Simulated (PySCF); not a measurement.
Polarisability and C₆ of Np⁵⁵⁺ (neptunium, charge +55)

[Kr] 4d2, high-spin 3F determinant. All numbers are calculated (PySCF 2.14, scalar relativity by spin-free X2C-1e, in an uncontracted even-tempered set (18 s from 8 bohr⁻², ratio 2.5; 14 p from 10 bohr⁻², ratio 2.5; 8 d from 10 bohr⁻², ratio 2.5; 4 f from 42 bohr⁻², ratio 2.7; 3 g from 63 bohr⁻², ratio 2.7)). Coupled (time-dependent) response in atomic units; α is the mean over directions.

| method | mean α (bohr³) | C₆ (like pair) | S(−4) |
| --- | --- | --- | --- |
| PBE0 | 0.01352 | 0.002641 | 5.151e-05 |

S(−4) is the Cauchy moment in α(ω) = α(0) + S(−4) ω² + …

Spin-orbit coupling is absent.

α(iu) at PBE0:

| u (hartree) | α(iu) (bohr³) |
| --- | --- |
| 0 | 0.01352 |
| 2.00 | 0.01332 |
| 4.00 | 0.01275 |
| 8.00 | 0.01096 |
| 12.0 | 0.009002 |
| 16.0 | 0.007339 |
| 20.0 | 0.006053 |
| 30.0 | 0.004052 |
| 40.0 | 0.002996 |
| 60.0 | 0.001949 |
| 100 | 0.001117 |

A single London oscillator, α(iu) = α/(1 + u²/ω²), gives C₆ = (3/4) ω α². Matching the computed C₆ needs ω = 4 × 0.002641 / (3 × 0.01352²) = 19.3 hartree.

For an ion, C₆ is the dispersion term alone; charge-induced terms of lower order in 1/R come first.

Spin-orbit coupling is strong in this species (close to jj coupling), so the high-spin LS determinant is a model state, not a physical level.
